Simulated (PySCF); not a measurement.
**Finite-field polarisability of N⁺ (nitrogen, charge +1)**

[He] 2s2 2p2, high-spin 3P determinant. Computed with PySCF 2.14 in dyall-av2z (11s7p2d, 42 functions), with no relativity, point nucleus. Frozen: 1s2. Energy changes in a uniform field (μhartree):

```
axis  F (au)        HF       MP2      CCSD   CCSD(T)
   x  0.0071  -100.252   -90.603   -90.651   -90.861
   x  0.0142  -400.991  -362.498  -362.639  -363.474
   y  0.0072  -100.562   -96.016   -94.102   -94.199
   y  0.0144  -402.274  -384.119  -376.467  -376.855
```

By symmetry the remaining axis equals y.

(1) Derive α along x at CCSD(T) from the two fields.

(2) And the mean polarisability at each level?

A double-zeta set is small for polarisabilities.

Answers

(1) With ΔE = −αF²/2 − γF⁴/24, α = −(16 ΔE(F) − ΔE(2F))/(6F²) = 3.605 bohr³.

(2) The components xx, yy, zz at CCSD(T) are 3.605, 3.634, 3.634, the third axis being equal by symmetry to one of the two computed. Means: HF 3.912, MP2 3.668, CCSD 3.619, CCSD(T) 3.624 bohr³.
